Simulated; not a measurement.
Reactions of C4H6O (`C#COCC`).

Computed with an electronic-structure code on PBE0-D4/def2-TZVP structures; ΔE is electronic, products minus reactants. CBS: MP2 limit from def2 TZ/QZ plus the TZ coupled-cluster correction, frozen cores. This one scheme is used for every species. Double bonds are as drawn, so ΔE can hold a change between cis and trans. Functionals use def2-TZVPP. B3LYP here is the variant with VWN-RPA as its local correlation; programs differ in this. def2 core potentials past Kr. For Sn outer-core shells are correlated without core-valence functions, which leaves a few kJ/mol of doubt a bond. Each species was taken in one conformer, which may not be the lowest.

| reaction | CCSD(T)/CBS(def2) (eV) |
| --- | --- |
| `C#COCC` + `CCCC(C)C` → `CCCC(C)(C)CC` + `C#CO` | -0.34 |
| `C#COCC` + `CN[SiH2]F` → `C#CN(C)[SiH2]F` + `CCO` | -0.33 |
| `C#COCC` + `N/C=C/C=O` → `CN/C=C/C=O` + `C#COC` | 0.44 |
| `C#COCC` + `[OH][Sn][F]` → `C[O][Sn][F]` + `C#COC` | ? |
| `C#COCC` + H₂O → `CCO` + `C#CO` | 0.23 |
| `C#COCC` → `C=COC=C` | ? |

Task: Fill in the missing values. (An estimate is asked.)

Result: The calculation gave: `C#COCC` + `[OH][Sn][F]` → `C[O][Sn][F]` + `C#COC`: +0.65 eV; `C#COCC` → `C=COC=C`: -0.92 eV.

Largest T1 diagnostic: 0.018, for `[OH][Sn][F]`.

Wall-clock times of runs on species here: PBE0-D4/def2-TZVP vibrational analysis (9 runs), 0.8 s to 3.6 min each. They ran on 2 to 4 threads of various AMD EPYC, Arm Neoverse and Intel Xeon processors (where recorded). Some shared hosts; development build.
